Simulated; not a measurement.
Results of a calculation; reference values are marked as such.
All-electron atom: the cerium ion Ce4+ in [Kr] 4d10 5p6 4f2 (not the ground configuration). Code: a radial shooting solver on a logarithmic mesh with Libxc functionals. Model: Dirac Kohn-Sham, PBEsol, spin-unpolarised, spherical densities, finite nucleus; open shells are shared between the two j in proportion to 2j + 1; Fermi nuclear charge, rms radius 4.8771 fm.

Unscreened Slater integrals over Kohn-Sham orbitals (eV). Large and small components are both included.

integral,value
"F0(4f7/2,4f7/2)",23.737
"F2(4f7/2,4f7/2)",11.115
"F4(4f7/2,4f7/2)",6.9358
"F6(4f7/2,4f7/2)",4.9784
"F0(4f7/2,4f5/2)",23.829
"F2(4f7/2,4f5/2)",11.158
"F4(4f7/2,4f5/2)",6.9631
"G2(4f7/2,4f5/2)",11.143
"G4(4f7/2,4f5/2)",6.9540
"G6(4f7/2,4f5/2)",4.9917
"F0(4f7/2,5p3/2)",16.753
"F2(4f7/2,5p3/2)",6.4267
"G2(4f7/2,5p3/2)",3.7229
"G4(4f7/2,5p3/2)",2.8462
"F0(4f7/2,5p1/2)",17.264
"G4(4f7/2,5p1/2)",3.1037
"F0(4f5/2,4f5/2)",23.922
"F2(4f5/2,4f5/2)",11.203
"F4(4f5/2,4f5/2)",6.9912
"F0(4f5/2,5p3/2)",16.782
"F2(4f5/2,5p3/2)",6.4025
"G2(4f5/2,5p3/2)",3.6792
"G4(4f5/2,5p3/2)",2.8176
"F0(4f5/2,5p1/2)",17.296
"G2(4f5/2,5p1/2)",4.0574
"F0(5p3/2,5p3/2)",14.384
"F2(5p3/2,5p3/2)",7.8372
"F0(5p3/2,5p1/2)",14.656
"G2(5p3/2,5p1/2)",7.9329
"F0(5p1/2,5p1/2)",14.952

Run time: the run behind this took 0.18 s of wall time on one thread (processor not recorded).
